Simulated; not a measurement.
# Cost against result

Saddle point of CH6ClFGe, closed shell (CH₅ClGe ([CH3][GeH2][Cl]) + HF → CH₅FGe ([CH3][GeH2][F]) + HCl; bonds formed: Ge1–F7, Cl2–H6; bonds broken: Ge1–Cl2, H6–F7), PBE0-D4/def2-TZVP structure:

| atom | x (Å) | y (Å) | z (Å) |
| --- | --- | --- | --- |
| Ge1 | -0.6993 | 0.2044 | -0.3019 |
| Cl2 | 1.0205 | -1.1836 | -1.6602 |
| H3 | -1.7213 | -0.6815 | -1.0185 |
| H4 | -1.3287 | 1.6024 | -0.1215 |
| C5 | 0.1326 | -0.3779 | 1.3397 |
| H6 | 1.0731 | 0.4876 | -1.7530 |
| F7 | 0.6371 | 1.3723 | -1.4293 |
| H8 | -0.5060 | -0.1003 | 2.1811 |
| H9 | 0.2994 | -1.4525 | 1.3187 |
| H10 | 1.0927 | 0.1291 | 1.4448 |

Barriers are electronic and count from the start structure reached by relaxing down the imaginary mode.

Basis: as named in each row; cores frozen in the correlated methods. Filled d shells of the heavier atoms are correlated. The def2 sets are not built for correlating such inner shells, so the correlated values are less sure here. B3LYP uses VWN-RPA correlation. Extrapolation: Hartree–Fock as exp(−7.88 √X), correlation as X^−2.97.

Times are rough, for one single point on 8 threads of a shared host (Arm Neoverse V1).

The estimate by CCSD(T) at an estimated basis limit (MP2 extrapolated from triple and quadruple zeta, plus CCSD(T) − MP2 in triple zeta) is 131.0 kJ/mol.

```json
{"method": "HF", "basis": "STO-3G", "time (s)": "under 1", "barrier (kJ/mol)": "135.2", "method less estimate": "4.1"}
{"method": "SPW92", "basis": "def2-SVP", "time (s)": "under 1", "barrier (kJ/mol)": "64.4", "method less estimate": "-66.7"}
{"method": "PBE-D4", "basis": "STO-3G", "time (s)": "under 1", "barrier (kJ/mol)": "-34.9", "method less estimate": "-165.9"}
{"method": "PBE-D4", "basis": "def2-SVP", "time (s)": "under 1", "barrier (kJ/mol)": "84.0", "method less estimate": "-47.0"}
{"method": "B3LYP-D4", "basis": "6-31G", "time (s)": "under 1", "barrier (kJ/mol)": "77.3", "method less estimate": "-53.7"}
{"method": "SPW92", "basis": "def2-TZVPP", "time (s)": "under 1", "barrier (kJ/mol)": "82.2", "method less estimate": "-48.8"}
{"method": "PBE0-D4", "basis": "def2-SVP", "time (s)": "under 1", "barrier (kJ/mol)": "103.7", "method less estimate": "-27.3"}
{"method": "PBE-D4", "basis": "def2-TZVPP", "time (s)": "1", "barrier (kJ/mol)": "101.5", "method less estimate": "-29.5"}
{"method": "BLYP-D4", "basis": "def2-TZVPP", "time (s)": "1", "barrier (kJ/mol)": "106.4", "method less estimate": "-24.6"}
{"method": "B3LYP-D4", "basis": "def2-TZVPP", "time (s)": "2", "barrier (kJ/mol)": "118.1", "method less estimate": "-12.9"}
{"method": "BHLYP-D4", "basis": "def2-TZVPP", "time (s)": "2", "barrier (kJ/mol)": "132.9", "method less estimate": "1.9"}
{"method": "PBE0-D4", "basis": "def2-TZVPP", "time (s)": "2", "barrier (kJ/mol)": "116.9", "method less estimate": "-14.1"}
{"method": "CAM-B3LYP-D4", "basis": "def2-TZVPP", "time (s)": "2", "barrier (kJ/mol)": "120.0", "method less estimate": "-11.0"}
{"method": "r2SCAN-D4", "basis": "def2-TZVPP", "time (s)": "2", "barrier (kJ/mol)": "108.2", "method less estimate": "-22.8"}
{"method": "r2SCAN0-D4", "basis": "def2-TZVPP", "time (s)": "3", "barrier (kJ/mol)": "119.9", "method less estimate": "-11.1"}
{"method": "RPA on PBE", "basis": "def2-TZVPP", "time (s)": "3", "barrier (kJ/mol)": "127.8", "method less estimate": "-3.2"}
{"method": "B2PLYP", "basis": "def2-TZVPP", "time (s)": "3", "barrier (kJ/mol)": "124.0", "method less estimate": "-7.0"}
{"method": "PBE-QIDH", "basis": "def2-TZVPP", "time (s)": "3", "barrier (kJ/mol)": "127.4", "method less estimate": "-3.6"}
{"method": "wB97M-V", "basis": "def2-SVP", "time (s)": "3", "barrier (kJ/mol)": "103.5", "method less estimate": "-27.5"}
{"method": "wB97X-V", "basis": "def2-TZVPP", "time (s)": "4", "barrier (kJ/mol)": "122.3", "method less estimate": "-8.8"}
{"method": "CCSD(T)", "basis": "def2-SVP", "time (s)": "4", "barrier (kJ/mol)": "130.3", "method less estimate": "-0.7"}
{"method": "B97M-V", "basis": "def2-TZVPP", "time (s)": "5", "barrier (kJ/mol)": "118.0", "method less estimate": "-13.0"}
{"method": "wB97M-V", "basis": "def2-TZVPP", "time (s)": "5", "barrier (kJ/mol)": "117.4", "method less estimate": "-13.6"}
{"method": "MP2", "basis": "def2-QZVPP", "time (s)": "13", "barrier (kJ/mol)": "128.8", "method less estimate": "-2.2"}
{"method": "CCSD(T)", "basis": "def2-TZVPP", "time (s)": "99", "barrier (kJ/mol)": "131.2", "method less estimate": "0.2"}
```

All methods are single points on the PBE0-D4 structures; a negative value means that the method puts the saddle structure below the start.

No T1 diagnostic of these runs exceeds 0.012.

Labels in which every atom is bracketed show which atoms are joined, not bond orders.
